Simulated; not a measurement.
Cost against result

Saddle point of CH12N2Si, singlet (CH₆Si ([CH3][SiH3]) + NH₃ + NH₃ → SiNH₅ ([NH2][SiH3]) + CH₄ + NH₃; bonds formed: Si1–N7, C2–H8, H6–N9; bonds broken: Si1–C2, H6–N7, H8–N9), PBE0-D4/def2-TZVP structure:

| atom | x (Å) | y (Å) | z (Å) |
| --- | --- | --- | --- |
| Si1 | -0.6103 | 0.1970 | -0.9868 |
| C2 | 1.3954 | -0.5094 | -0.8523 |
| H3 | -0.9890 | 0.3030 | -2.4386 |
| H4 | 0.0461 | 1.5832 | -0.8382 |
| H5 | -0.9684 | -1.2877 | -0.7831 |
| H6 | -0.4838 | 0.1999 | 1.5223 |
| N7 | -1.7908 | 0.6385 | 0.2984 |
| H8 | 0.8683 | -0.2963 | 0.5408 |
| N9 | 0.4991 | -0.1440 | 1.6938 |
| H10 | 1.6465 | -1.5554 | -0.6417 |
| H11 | 1.2503 | -0.4788 | -1.9441 |
| H12 | 2.2507 | 0.1528 | -0.6743 |
| H13 | -2.6094 | 0.0467 | 0.3732 |
| H14 | -2.0556 | 1.6151 | 0.3430 |
| H15 | 0.4985 | -1.0159 | 2.2087 |
| H16 | 1.0523 | 0.5515 | 2.1791 |

Barriers are electronic and count from the start structure reached by relaxing down the imaginary mode.

Program: an electronic-structure code. Basis: as named in each row. Cores are frozen in the correlated methods. B3LYP uses VWN-RPA correlation. Extrapolation: Hartree–Fock as exp(−7.88 √X), correlation as X^−2.97.

Times are rough, for one single point on 8 threads of a shared host (Arm Neoverse V2).

The estimate by CCSD(T) at an estimated basis limit (MP2 extrapolated from triple and quadruple zeta, plus CCSD(T) − MP2 in triple zeta) is 55.36 kcal/mol.

| method | basis | time (s) | barrier (kcal/mol) | method less estimate |
| --- | --- | --- | --- | --- |
| HF | STO-3G | under 1 | 109.69 | 54.34 |
| PBE-D4 | STO-3G | under 1 | 48.92 | -6.44 |
| SPW92 | def2-SVP | under 1 | 28.29 | -27.06 |
| B3LYP-D4 | 6-31G | under 1 | 51.83 | -3.53 |
| PBE-D4 | def2-SVP | under 1 | 42.42 | -12.94 |
| PBE0-D4 | def2-SVP | under 1 | 47.35 | -8.01 |
| SPW92 | def2-TZVPP | under 1 | 31.75 | -23.60 |
| PBE-D4 | def2-TZVPP | 1 | 45.16 | -10.20 |
| BLYP-D4 | def2-TZVPP | 1 | 51.81 | -3.55 |
| BHLYP-D4 | def2-TZVPP | 2 | 59.59 | 4.23 |
| B3LYP-D4 | def2-TZVPP | 2 | 54.56 | -0.80 |
| PBE0-D4 | def2-TZVPP | 2 | 49.10 | -6.26 |
| CAM-B3LYP-D4 | def2-TZVPP | 2 | 55.37 | 0.02 |
| wB97M-V | def2-SVP | 3 | 51.50 | -3.86 |
| r2SCAN-D4 | def2-TZVPP | 3 | 47.90 | -7.45 |
| r2SCAN0-D4 | def2-TZVPP | 3 | 50.78 | -4.57 |
| B2PLYP | def2-TZVPP | 4 | 56.41 | 1.06 |
| PBE-QIDH | def2-TZVPP | 4 | 52.17 | -3.19 |
| RPA on PBE | def2-TZVPP | 4 | 56.91 | 1.56 |
| CCSD(T) | def2-SVP | 4 | 59.45 | 4.09 |
| wB97X-V | def2-TZVPP | 5 | 55.36 | 0.00 |
| B97M-V | def2-TZVPP | 5 | 52.94 | -2.42 |
| wB97M-V | def2-TZVPP | 6 | 54.07 | -1.29 |
| MP2 | def2-QZVPP | 18 | 52.86 | -2.50 |
| CCSD(T) | def2-TZVPP | 150 | 55.95 | 0.59 |

All methods are single points on the PBE0-D4 structures.

The T1 diagnostic stays at or below 0.010.

Labels in which every atom is bracketed show which atoms are joined, not bond orders.
